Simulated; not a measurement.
```yaml
crystal:
  periodic: [false, false, false]
  atoms:
    - {symbol: Na, position_ang: [-1.336977, 0.034910, -0.071674]}
    - {symbol: C, position_ang: [-0.109259, 0.065790, 2.070267]}
    - {symbol: Na, position_ang: [1.342418, -0.060779, 0.072811]}
    - {symbol: C, position_ang: [0.110803, -0.058038, -2.070417]}
    - {symbol: H, position_ang: [-0.185807, 1.088421, 2.501839]}
    - {symbol: H, position_ang: [-0.972756, -0.470943, 2.527201]}
    - {symbol: H, position_ang: [0.744983, -0.379031, 2.631618]}
    - {symbol: H, position_ang: [0.996032, -0.577675, -2.505218]}
    - {symbol: H, position_ang: [-0.725012, -0.580637, -2.590883]}
    - {symbol: H, position_ang: [0.135585, 0.937982, -2.565544]}
basis:
  gaussian: {orbitals: "6-31G*", fitting: {mean_field: def2-universal-jkfit}}
hamiltonian: {xc: {name: r2SCAN50}}
scf: {omitted_lower_state_checks: [starts]}
output: {forces: true}
```

```sh
$ dft run in.yaml --threads 4 --pin off --events-out ev --progress --plain --max-ram 3916MiB
```

It prints (some lines left out):

```
Functional definition: r2SCAN50
482 factors; integrals over basis functions are off by at most 1.8e-1 eV
mean field evaluation 1: about -10991.5770 eV, gradient 5.3e1 eV
mean field evaluation 2: about -10992.8425 eV, gradient 4.5e1 eV
mean field evaluation 4: about -10998.4358 eV, gradient 1.4e-1 eV
mean field evaluation 8: about -10998.4401 eV, gradient 9.7e-4 eV
mean field -10998.44011443 eV, -404.1852191949 hartree, gradient 6.7e-5 eV, S^2 0.000000; 0 other end points of the search recorded, 0 dependent functions left out
reference -10998.44014332 eV, -404.1852202566 hartree; 20, 20 occupied and 60, 60 virtual orbitals, 482 factors
Total energy: -10998.44014332 eV, -404.1852202566 hartree
Atom 0 at    -1.336977     0.034910    -0.071674 Å, force     0.196197    -0.008926     0.010570 eV/Å
Atom 1 at    -0.109259     0.065790     2.070267 Å, force    -0.048267     0.075405     0.615684 eV/Å
Atom 2 at     1.342418    -0.060779     0.072811 Å, force    -0.194461     0.004324    -0.010321 eV/Å
Atom 3 at     0.110803    -0.058038    -2.070417 Å, force     0.027197     0.039595    -0.620395 eV/Å
Atom 4 at    -0.185807     1.088421     2.501839 Å, force     0.037853    -0.433719    -0.250749 eV/Å
Atom 5 at    -0.972756    -0.470943     2.527201 Å, force     0.345072     0.196181    -0.244438 eV/Å
Atom 6 at     0.744983    -0.379031     2.631618 Å, force    -0.327068     0.159552    -0.282457 eV/Å
Atom 7 at     0.996032    -0.577675    -2.505218 Å, force    -0.348175     0.192292     0.234689 eV/Å
Atom 8 at    -0.725012    -0.580637    -2.590883 Å, force     0.324973     0.194103     0.269427 eV/Å
Atom 9 at     0.135585     0.937982    -2.565544 Å, force    -0.013322    -0.418808     0.277990 eV/Å
Dipole moment:    -0.002235    -0.001162    -0.000035 e Å
Checks for a lower state left out: starts
```

Run time 2.7 s (4 threads of Intel Xeon on a shared host).

The 6-31G sets use Cartesian d functions.
